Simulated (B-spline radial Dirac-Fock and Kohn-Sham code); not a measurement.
# Photoemission from Rf⁴⁺ at Al Kα (taken as 1486.9 eV), detector at θ = 54.7°, φ = 0°

System: Rf⁴⁺, 1s2 2s2 2p6 3s2 3p6 3d10 4s2 4p6 4d10 4f14 5s2 5p6 5d10 5f14 6s2 6p6 (predicted ground configuration). The computed values come from a radial atomic solver: Dirac-Hartree-Slater photoionisation with a Latter tail; cross sections with all multipoles, angular parameters from the dipole term and its interference with E2. Thresholds are orbital energies of the model. For linearly polarised light dσ/dΩ = σ/(4π) [1 + β P₂(cos θ) + (δ + γ cos²θ) sin θ cos φ], with θ from the polarisation vector and φ the angle between the beam and the projection of the electron momentum on the plane normal to the polarisation. The dipole factor is 1 + βP₂ and the non-dipole term is the rest of the bracket. Open shells are filled statistically over j.

Input of the calculation (task.json; shells as n, l, electrons):

```json
{"items": [{
  "Z": 104,
  "q": 4,
  "cfg": [[1, 0, 2], [2, 0, 2], [2, 1, 6], [3, 0, 2], [3, 1, 6], [3, 2, 10], [4, 0, 2], [4, 1, 6], [4, 2, 10], [4, 3, 14], [5, 0, 2], [5, 1, 6], [5, 2, 10], [5, 3, 14], [6, 0, 2], [6, 1, 6]],
  "A": 267,
  "rrms": 5.9532,
  "do": "xps",
  "hv": [57.7, 60, 63.0, 68.5, 80, 86.8, 128.0, 150, 188.0, 211.0, 251.0, 400, 432.0, 546.0, 691.0, 758.0, 798.0, 800, 1000, 1060.0, 1140.0, 1486.9, 2320.0, 3900.0, 5140.0, 5414.7, 9160.0, 9850.0, 10600.0]
}]}
```

Command: `python xray2_run.py task.json out`

```
subshell  threshold (eV)  σ (kb)      β      γ       δ  dipole factor  non-dipole term  dσ/dΩ (kb/sr)
   4d3/2          1274.5     172  -0.21  -0.09   0.240          1.000           +0.172           16.0
   4d5/2          1190.9     280   0.25   0.10   0.200          1.000           +0.190           26.5
   4f5/2           766.0     563   0.67  -0.08   0.014          1.001           -0.012           44.3
   4f7/2           742.1     721   0.72  -0.09   0.017          1.001           -0.010           56.8
      5s           576.5    11.4   0.99   0.74   0.010          1.001           +0.209           1.10
   5p1/2           489.5    8.13   0.69   0.80   0.011          1.001           +0.226          0.793
   5p3/2           360.0    43.3   0.93   0.39   0.020          1.001           +0.122           3.87
   5d3/2           231.8    48.0   0.74   0.20   0.013          1.001           +0.065           4.07
   5d5/2           212.7    72.7   1.16   0.17   0.006          1.001           +0.050           6.08
   5f5/2           67.50    60.0   1.01  -0.01   0.026          1.001           +0.019           4.87
   5f7/2           64.24    75.2   1.04  -0.01   0.029          1.001           +0.021           6.11
      6s           123.7    2.83   1.14   0.73   0.005          1.001           +0.203          0.271
   6p1/2           95.77    1.85   0.96   0.84  -0.017          1.001           +0.214          0.179
   6p3/2           73.17    7.59   1.06   0.37   0.005          1.001           +0.105          0.668
```
